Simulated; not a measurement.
Computed order of ionisation of rubidium. At each step one electron was removed from each of the four highest sub-shells of the ion before, moves of one valence electron (up to charge 6) and the configuration listed by NIST were tried, and the lowest configuration was kept. All-electron calculation, non-relativistic Kohn-Sham, PBE, spin-polarised, spherical densities, point nucleus. Program: a radial shooting solver on a logarithmic mesh with Libxc functionals. Open shells are filled with parallel spins first.

species	lowest configuration found	NIST configuration	margin to the next tried (eV)	IE (eV)	NIST IE (eV)	kind
Rb	[Kr] 5s1	same	1.471	4.219	4.177	exp.
Rb+	[Kr]	same	16.625	27.343	27.290	exp.
Rb2+	[Ar] 3d10 4s2 4p5	same	15.425	39.211	39.247	semi-emp.
Rb3+	[Ar] 3d10 4s2 4p4	same	16.016	51.609	52.2	semi-emp.
Rb4+	[Ar] 3d10 4s2 4p3	same	16.632	68.932	68.4	theory
Rb5+	[Ar] 3d10 4s2 4p2	same	12.757	83.252	83	theory
Rb6+	[Ar] 3d10 4s2 4p1	same	14.390	97.824	98.67	semi-emp.
Rb7+	[Ar] 3d10 4s2	same	16.421	131.44	132.8	semi-emp.
Rb8+	[Ar] 3d10 4s1	same	101.61	149.82	150.63	exp.
Rb9+	[Ar] 3d10	same	105.29	278.37	277.1	exp.
Rb10+	[Ar] 3d9	same	116.26	318.04	313	theory
Rb11+	[Ar] 3d8	same	115.65	359.27	356	theory
Rb12+	[Ar] 3d7	same	114.82	401.96	400	theory
Rb13+	[Ar] 3d6	same	113.74	445.99	443	theory

Reference values: NIST Atomic Spectra Database (exp. = measured, semi-emp. = semi-empirical, theory = theoretical value adopted there). Relativity is left out here, which matters for elements this heavy. Open shells are spherical and high-spin; term and fine-structure splittings are not resolved.

Time and hardware: 15 timed runs behind this took 0.14 to 5.2 s of wall time each (median 0.18 s), on one thread (processor not recorded).
